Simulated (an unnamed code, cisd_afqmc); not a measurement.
System: C₂HF₃, charge 0, singlet. C2HF3 (1,1,2-trifluoroethene, SMILES FC=C(F)F).
B3LYP-D3(BJ)/def2-TZVP minimum from the unnamed code:
```
C
F 1 1.3161
C 1 1.3210 2 125.22
F 1 1.3216 2 111.84 3 -180.00
F 3 1.3421 1 120.66 2 0.00
H 3 1.0779 1 123.25 2 -180.00
```
Charge 0, spin multiplicity 1.

Total energies in cc-pVTZ, 30 correlated electrons, 5 frozen orbitals. Radicals and triplets start from unrestricted determinants; spin-orbit coupling is neglected. Cores are frozen in correlated methods. No relativity. AFQMC is phaseless with a CISD trial state; ± is one standard error, without the phaseless bias. Outlying blocks are dropped, and bars are widened where a walk drifts. Over all cases where full CI ran beside it in this data, AFQMC minus full CI had a median of +0.1 mEh and passed +0.4 mEh in a tenth of the cases.

```csv
method,program,energy (Eh),minus AFQMC/CISD (mEh)
HF,unnamed code,-374.72069,1104.2 ± 0.4
MP2,unnamed code,-375.77620,48.7 ± 0.4
CCSD,unnamed code,-375.78521,39.7 ± 0.4
CCSD(T),unnamed code,-375.82316,1.8 ± 0.4
AFQMC/CISD,cisd_afqmc,-375.8249 ± 0.0004,0.0
```
